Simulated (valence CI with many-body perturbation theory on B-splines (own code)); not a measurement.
# No³⁰⁺: one-electron terms

Level of theory: relativistic CI+MBPT: four valence electrons over a frozen Dirac-Fock core [Xe] 4f14, radial functions for each j: 7 s, 7 p, 8 d, 6 f, 4 g, 1 h, with the one-electron correlation potential Σ1 (screened to all orders), the two-electron term Σ2, the three-electron term Σ3, Breit, model QED; selected single and double excitations, second order for the rest, scaled by the run's own slope (own B-spline code, finite nucleus).

No measured spectrum was set against this ion. As an estimate, large intervals hold to a few tenths of a per cent, small ones and those within an open d or f shell to about a per cent. The list stops below the first excitations out of the core.

These are the spectroscopic orbitals of the CI (the correlating ones are not listed), shaped by the core and the other valence electrons. h is the expectation value of the core's Dirac-Fock operator, without the valence repulsion; Σ1 is computed up to l = 3 at one energy for each symmetry, that of its lowest orbital but kept below the first core excitation, so for empty shells it is not the orbital's own correlation shift; Breit and QED include the response of the core.

```csv
Orbital,h (hartree),Σ1 (cm⁻¹),Breit (cm⁻¹),QED (cm⁻¹),⟨r⟩ (bohr)
6s1/2,-29.756,-15429,4911,3956,0.9029
7s1/2,-19.595,-6091,2609,2105,1.370
8s1/2,-13.92,-3198,1525,1252,1.933
6p1/2,-28.167,-14791,7402,536,0.9304
7p1/2,-18.726,-6184,4035,297,1.409
8p1/2,-13.391,-3316,2363,180,1.986
6p3/2,-26.031,-10523,3240,659,1.013
7p3/2,-17.568,-4795,1840,376,1.505
8p3/2,-12.688,-2673,1323,232,2.099
5d3/2,-38.405,-20394,6103,-763,0.6178
6d3/2,-23.553,-9579,2753,-253,1.059
7d3/2,-16.17,-4786,1540,-136,1.584
5d5/2,-37.55,-18719,3539,-352,0.6344
6d5/2,-23.153,-9458,1696,-85.5,1.079
7d5/2,-15.945,-4761,989,-43.5,1.608
5f5/2,-31.195,-35213,1105,-660,0.6759
6f5/2,-20.18,-10315,665,-266,1.160
5f7/2,-30.982,-30525,-33.4,-501,0.6827
6f7/2,-20.069,-9814,122,-195,1.167
5g7/2,-25.064,,-514,-321,0.7284
5g9/2,-25.042,,-926,-286,0.7303
```

Among the shells of the start configuration 5d4, Σ1 is largest in size for 5d3/2, where it is 0.24 % of h.

Lowest root of each symmetry, sizes in configuration state functions:

```tsv
J	Parity	Roots	Reference	Variational	Second order	Change by selected CI (cm⁻¹)	Change by second order (cm⁻¹)
0	even	6	66	7548	56283	-4181	-2
1	even	6	151	15548	141048	-3277	-4
2	even	10	234	22644	229519	-3836	-7
3	even	7	247	22136	228898	-3958	-8
4	even	8	243	23025	283144	-3857	-7
5	even	3	187	18247	220315	-3293	-10
6	even	3	138	14598	164952	-3446	-9
0	odd	4	22	10308	31916	-8980	-4
1	odd	7	63	24098	121020	-12451	-7
2	odd	11	89	31996	180751	-7808	-7
3	odd	11	94	31998	229896	-8115	-11
4	odd	12	83	31987	235429	-7528	-12
5	odd	9	62	31998	220031	-7709	-10
6	odd	6	38	27417	189100	-6611	-9
7	odd	4	19	21720	155796	-7275	-7
8	odd	2	7	14300	89744	-7268	-7
```

Run time: the run behind this took 2.4 min of wall time on one thread of Intel Xeon at 2.3 GHz. The host was shared with other jobs.
